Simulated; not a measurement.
Reactions of `C#C[SiH2]C=O`.

Program: an electronic-structure code. Geometries: PBE0-D4/def2-TZVP. ΔE: electronic, gas phase. CBS: MP2 limit from def2 TZ/QZ plus the TZ coupled-cluster correction, frozen cores. This one scheme is used for every species. Elements past krypton have def2 core potentials. For Te outer-core shells are correlated without core-valence functions, which leaves a few kJ/mol of doubt a bond. One conformer a species, not always the lowest.

Question: Order these by ΔE at CCSD(T)/CBS, lowest first. (Estimate.)
A. `C#C[SiH2]C=O` + H₂ → `C#C[SiH3]` + `C=O`
B. `C#C[SiH2]C=O` + `N=C[SiH3]` → `O=C/N=C\[SiH3]` + `C#C[SiH3]`
C. `C#C[SiH2]C=O` + `C[Te][SiH2][SiH3]` → `C#C[SiH2][Te]C` + `O=C[SiH2][SiH3]`
D. `C#C[SiH2]C=O` + `O[SiH2][SiH3]` → `O=C[SiH2][SiH2][SiH3]` + `C#CO`
E. `C#C[SiH2]C=O` + `CO[SiH](Cl)O[SiH3]` → `O=C[SiH2]O[SiH3]` + `C#C[SiH](Cl)OC`
F. `C#C[SiH2]C=O` + `C=C(O)CS` → `C#C[SiH2]S` + `C=C(O)CC=O`
G. `C#C[SiH2]C=O` + `F[SiH3]` → `O=C[SiH2][SiH2]F` + acetylene
H. `C#C[SiH2]C=O` + `BC(=C)SC` → `B[SiH2]C=O` + `C#CC(=C)SC`

Answer: F (-1.21 eV), A (-0.40 eV), B (-0.30 eV), C (+0.04 eV), E (+0.15 eV), G (+0.44 eV), H (+0.95 eV), D (+2.09 eV).

Largest T1 diagnostic: 0.017, for `O=C/N=C\[SiH3]`.

Wall-clock times of runs on species here: PBE0-D4/def2-TZVP vibrational analysis (15 runs), 0.15 s to 3.6 min each. They ran on 2 to 4 threads of various AMD EPYC and Arm Neoverse processors (where recorded). Some shared hosts; development build.
